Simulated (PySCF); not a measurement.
# Radial density of Rn²⁺ (radon, charge +2)

HSE06, [Xe] 4f14 5d10 6s1 6p4 7s1, high-spin 5P determinant (an excited configuration). Calculation: PySCF 2.14, in aug-cc-pVTZ-PP with ECP60MDF (6s5p4d2f, 55 functions); scalar relativity through the core potential. This is the valence pseudo-density: the core potential removes the inner electrons and smooths the orbitals near the nucleus.

```tsv
r (bohr)	4πr²ρ (e/bohr)	4πr²(ρα − ρβ)
0.00274	1.334e-05	0.0000
0.00461	3.648e-05	0.0000
0.00776	9.415e-05	0.0000
0.0131	0.0002116	0.0000
0.0220	0.0003759	0.0001
0.0369	0.0005461	0.0001
0.0621	0.0006551	0.0001
0.104	0.001880	0.0001
0.176	0.01711	0.0007
0.296	0.3229	0.0172
0.497	7.415	0.3659
0.836	25.44	0.1454
1.41	8.989	1.4775
2.37	2.711	1.4814
3.98	0.4922	0.4059
6.69	0.03086	0.0306
11.3	5.812e-05	0.0001
```

⟨L²⟩ = 3.26 against 2 for a pure P term, so this real determinant mixes terms. Energies and moments cover only the electrons outside the core potential. Spin-orbit coupling is strong in this species (close to jj coupling), so the high-spin LS determinant is a model state, not a physical level. The outer electron is Rydberg-like, and this basis confines it to a smaller radius and binds it less than a complete one would.
